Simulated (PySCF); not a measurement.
Highest harmonic wavenumber (cm⁻¹) of eight silicon and germanium compounds: PBE-D3(BJ) beside B3LYP-D3(BJ), computed with PySCF for isolated molecules in the bases named; differences from unrounded values. The eight are the first of their class met in an unordered collection, after screening for sound electronic states; none was chosen by its value. Each level has its own optimised geometry.

```tsv
molecule	basis	B3LYP-D3(BJ)	PBE-D3(BJ)	difference
C₂H₅FN₂Si, SMILES N[Si@@H]1C=N[C@@H]1F	def2-SVP	3691	3611	-80
CH₈GeSi, SMILES C[SiH2][GeH3]	def2-SVP	3127	3083	-45
C2H5FO2Si, SMILES O=CC[Si@H](O)F	def2-SVP	3685	3477	-209
C3H5FSi, SMILES FC=C=C[SiH3]	def2-SVP	3185	3107	-78
CH10FNSi3, SMILES C([SiH3])[Si@@H]([SiH2]N)F	def2-SVP	3652	3572	-80
C2H4FNOSi, SMILES O=C=N[SiH2]CF	def2-SVP	3069	2997	-72
Si(Cl)2(OMe)(SH) (CH₄Cl₂OSSi), SMILES Cl[Si](S)(Cl)OC	def2-SVP	3133	3068	-65
CH9NO2Si2, SMILES O[SiH](O)CN[SiH3]	def2-SVP	3872	3764	-108
```

PBE-D3(BJ) lies below B3LYP-D3(BJ) in 8 and above it in 0 of the eight; the mean signed difference is -92 and the largest -209 cm⁻¹.
